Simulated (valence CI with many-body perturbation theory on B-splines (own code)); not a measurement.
## Forbidden lines of Ac18+

Calculated by relativistic CI+MBPT: three valence electrons over a frozen Dirac-Fock core [Xe] 4f14, a basis of 9 s, 9 p, 10 d, 8 f, 5 g, 3 h, 1 i functions for each j, with the one-electron correlation potential Σ1, the two-electron term Σ2, the three-electron term Σ3, Breit, model QED; selected CI, second order for the rest (own B-spline code, finite nucleus).

No measured levels were compared; by estimate terms of the open shell hold to 2 to 4 % of their energy, and close levels can change places. The list stops below the first excitations out of the core. Only levels of the ground parity were solved; by the run's estimate the other parity begins above the list, which can be wrong where configurations are misplaced.

Lines 51 to 60 of 60 in falling wavelength, among levels below 561940 cm⁻¹, chosen from the decays that carry over 1 % of a level's rate. Wavelengths and rates use the calculated energies, so an error of 3000 cm⁻¹ moves a line at 99.34 nm by 3 % and its rate by three times that or more. Electric multipoles are in the length gauge, E1 and E2 with the static RPA response of the core. Weak lines are less certain than strong ones. Lines between different terms over intervals too small for the method are left out, as are lines whose strength nearly cancels. The highest levels of a list are the least certain.

Levels are named by their leading jj configuration (3d3/2^4 stands for four electrons in 3d with j = 3/2), which in mixed levels can hold well under half, so a name can repeat and another be missing. Letters in brackets count levels of one name in rising energy.

```json
{"λ vac (nm)": "99.34", "Upper": "(5d3/2^2 5d5/2) J=5/2 [b]", "Lower": "(5d3/2^3) J=3/2", "Type": "E2", "A (s⁻¹)": "1.07e+01", "Branch %": "1.3"}
{"λ vac (nm)": "97.60", "Upper": "(5d3/2 5d5/2^2) J=7/2 [b]", "Lower": "(5d3/2^2 5d5/2) J=5/2 [a]", "Type": "M1", "A (s⁻¹)": "2.16e+02", "Branch %": "8.5"}
{"λ vac (nm)": "90.36", "Upper": "(5d3/2 5d5/2^2) J=3/2 [b]", "Lower": "(5d3/2^2 5d5/2) J=1/2", "Type": "M1", "A (s⁻¹)": "7.38e+01", "Branch %": "1.1"}
{"λ vac (nm)": "90.34", "Upper": "(5d5/2^3) J=5/2", "Lower": "(5d3/2 5d5/2^2) J=7/2 [a]", "Type": "M1", "A (s⁻¹)": "2.21e+03", "Branch %": "15.2"}
{"λ vac (nm)": "88.22", "Upper": "(5d3/2 5d5/2^2) J=3/2 [b]", "Lower": "(5d3/2^2 5d5/2) J=7/2", "Type": "E2", "A (s⁻¹)": "8.07e+01", "Branch %": "1.2"}
{"λ vac (nm)": "84.38", "Upper": "(5d3/2 5d5/2^2) J=3/2 [b]", "Lower": "(5d3/2^2 5d5/2) J=3/2", "Type": "M1", "A (s⁻¹)": "8.30e+02", "Branch %": "12.3"}
{"λ vac (nm)": "78.27", "Upper": "(5d5/2^3) J=5/2", "Lower": "(5d3/2^2 5d5/2) J=5/2 [b]", "Type": "M1", "A (s⁻¹)": "3.92e+02", "Branch %": "2.7"}
{"λ vac (nm)": "77.63", "Upper": "(5d3/2 5d5/2^2) J=3/2 [b]", "Lower": "(5d3/2^2 5d5/2) J=5/2 [a]", "Type": "M1", "A (s⁻¹)": "1.52e+03", "Branch %": "22.5"}
{"λ vac (nm)": "76.06", "Upper": "(5d3/2 5d5/2^2) J=3/2 [a]", "Lower": "(5d3/2^3) J=3/2", "Type": "M1", "A (s⁻¹)": "1.51e+02", "Branch %": "1.5"}
{"λ vac (nm)": "71.22", "Upper": "(5d3/2 5d5/2^2) J=5/2 [a]", "Lower": "(5d3/2^3) J=3/2", "Type": "M1", "A (s⁻¹)": "9.68e+01", "Branch %": "2.2"}
```

Timing: the run behind this needed 71 s of wall time on one thread of Arm Neoverse V2. The host was shared, so the time is rough.
